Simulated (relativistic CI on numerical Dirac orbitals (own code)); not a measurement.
## Fl⁶⁷⁺: computed level list

Computed by Dirac-Coulomb-Breit CI, orbitals from a KLI potential per configuration, model QED (radiative potential, 1s self-energy scaled to tabulated hydrogen-like ionisation energies up to Z = 110 and extrapolated), unscaled Slater integrals (own radial code, finite nucleus).

Configurations in the expansion (outside the closed core [Ar] 3d10): 4s²4p⁶4d¹⁰4f, 4s²4p⁶4d⁹4f², 4s²4p⁵4d¹⁰4f², 4s²4p⁶4d¹⁰5s, 4s²4p⁴4d¹⁰4f³, 4s²4p⁶4d¹⁰5p, 4s4p⁶4d¹⁰4f², 4s²4p⁶4d⁹4f5s, 4s²4p⁶4d⁸4f²5s, 4s²4p⁶4d¹⁰5d, 4s²4p⁶4d⁹5s², 4s²4p⁶4d⁹4f5p, 4s²4p⁶4d¹⁰5f, 4s²4p⁶4d⁹5s5p, 4p⁶4d¹⁰4f³, 4s²4p⁶4d¹⁰5g. Levels of other configurations are missing.

The lowest level is 4s²4p⁶4d¹⁰4f ²F°5/2, with 100 % of that term; Hund's rules for 4s²4p⁶4d¹⁰4f give ²F° with J = 5/2, in agreement.

```tsv
No.	Configuration	Term	J	E (eV)	%	Next component (%)	Landé g	Lifetime (s)
1	4s²4p⁶4d¹⁰4f	²F°	5/2	0.000	100		0.845	
2	4s²4p⁶4d¹⁰4f	²F°	7/2	51.385	100		1.131	1.23e-06
3	4s²4p⁶4d⁹4f²	⁴G	5/2	395.034	32	32 ⁴F	0.884	4.60e-10
4	4s²4p⁶4d⁹4f²	⁴F	3/2	395.903	83	14 ²D	0.473	6.87e-11
5	4s²4p⁶4d⁹4f²	⁴G	7/2	399.977	33	24 ²F	0.964	8.07e-11
6	4s²4p⁶4d⁹4f²	²K	13/2	401.626	45	30 ⁴K	0.971	
7	4s²4p⁶4d⁹4f²	⁴H	9/2	404.686	30	24 ²G	0.966	1.69e-08
8	4s²4p⁶4d⁹4f²	⁴I	11/2	406.935	30	30 ²I	0.963	
9	4s²4p⁶4d⁹4f²	²D	5/2	407.125	26	23 ⁴F	1.007	1.77e-10
10	4s²4p⁶4d⁹4f²	⁴G	7/2	412.130	28	25 ²F	1.002	1.15e-08
11	4s²4p⁶4d⁹4f²	⁴D	3/2	412.367	31	20 ²P	1.106	5.04e-08
12	4s²4p⁶4d⁹4f²	⁴P	1/2	415.898	51	19 ⁴D	1.765	
13	4s²4p⁶4d⁹4f²	²H	9/2	416.423	30	28 ²G	0.998	1.79e-08
14	4s²4p⁶4d⁹4f²	²D	5/2	432.593	34	19 ⁴D	1.186	1.72e-09
15	4s²4p⁶4d⁹4f²	⁴F	7/2	444.445	40	24 ⁴D	1.165	1.76e-07
16	4s²4p⁶4d⁹4f²	⁴K	15/2	448.439	69	26 ²K	1.078	8.86e-07
17	4s²4p⁶4d⁹4f²	⁴G	9/2	449.218	40	39 ⁴F	1.187	4.98e-11
18	4s²4p⁶4d⁹4f²	⁴F	5/2	449.940	48	36 ²F	0.961	3.74e-11
19	4s²4p⁶4d⁹4f²	⁴H	11/2	451.899	51	29 ⁴G	1.141	1.22e-06
20	4s²4p⁶4d⁹4f²	²G	7/2	452.979	39	31 ⁴D	1.088	6.84e-11
21	4s²4p⁶4d⁹4f²	⁴H	13/2	453.536	36	34 ²I	1.113	1.94e-06
22	4s²4p⁶4d⁹4f²	²H	9/2	456.126	46	31 ²G	0.996	1.60e-09
23	4s²4p⁶4d⁹4f²	²L	17/2	456.572	77	23 ⁴K	1.074	6.09e-04
24	4s²4p⁶4d⁹4f²	⁴D	5/2	456.995	32	31 ²F	1.144	1.81e-10
25	4s²4p⁶4d⁹4f²	⁴I	13/2	457.204	41	27 ²K	1.053	8.46e-07
26	4s²4p⁶4d⁹4f²	²H	11/2	458.106	36	27 ²I	1.053	1.34e-06
27	4s²4p⁶4d⁹4f²	²D	3/2	458.333	54	18 ²P	0.924	1.46e-10
28	4s²4p⁶4d⁹4f²	⁴G	9/2	458.440	53	21 ²H	1.102	2.79e-09
29	4s²4p⁶4d⁹4f²	⁴F	7/2	458.582	25	25 ²G	1.093	1.46e-10
30	4s²4p⁶4d⁹4f²	⁴D	1/2	460.438	45	44 ²P	0.573	5.44e-07
31	4s²4p⁶4d⁹4f²	⁴P	3/2	464.417	45	32 ²D	1.236	5.24e-11
32	4s²4p⁶4d⁹4f²	⁴H	11/2	464.625	58	19 ²H	1.097	8.77e-07
33	4s²4p⁶4d⁹4f²	⁴D	7/2	467.204	34	31 ²G	1.112	1.63e-10
34	4s²4p⁶4d⁹4f²	²H	9/2	467.705	46	34 ²G	1.029	2.95e-09
35	4s²4p⁶4d⁹4f²	²D	5/2	471.382	35	19 ⁴F	1.162	5.71e-11
36	4s²4p⁶4d⁹4f²	²K	15/2	472.200	64	23 ⁴I	1.068	4.04e-05
37	4s²4p⁶4d⁹4f²	⁴F	9/2	472.739	41	29 ²G	1.131	4.04e-09
38	4s²4p⁶4d⁹4f²	²I	13/2	474.336	57	21 ²K	1.064	1.31e-05
39	4s²4p⁶4d⁹4f²	²H	11/2	475.183	51	37 ²I	1.029	6.66e-06
40	4s²4p⁶4d⁹4f²	⁴F	7/2	476.470	55	31 ²F	1.193	3.87e-10
41	4s²4p⁶4d⁹4f²	²P	1/2	476.718	45	34 ⁴P	1.498	9.13e-07
42	4s²4p⁶4d⁹4f²	²P	3/2	477.997	34	23 ⁴P	1.245	1.57e-09
43	4s²4p⁶4d⁹4f²	⁴P	5/2	479.273	43	37 ²F	1.223	4.22e-10
44	4s²4p⁶4d⁹4f²	⁴G	5/2	484.510	36	28 ²F	0.864	4.89e-13
45	4s²4p⁶4d⁹4f²	²D	3/2	494.329	40	27 ⁴F	0.839	3.64e-13
```

Energies count from the lowest computed level; ° marks odd parity; lifetimes are radiative, by E1, M1, E2, M2 decay to levels of this space only; some are left blank where a channel outside the calculation adds to the decay or the decay crosses a small, uncertain gap.

The mean weight of the leading LS term, summed over parents, in these 45 levels is 46 %, and that of the leading jj configuration (from the same eigenvectors) 98 %, so jj coupling describes them better and the LS labels are nominal.

At this charge energies of transitions that change n are usually good to better than 1 %, and those within a shell (Δn = 0) to a few per cent.

LS names give the leading component of a level, which can be under half, so a name can repeat, a term be missing and a line seem to break the LS rules.

Run time: the calculation behind this took 2 s of wall time on one thread (processor not recorded).
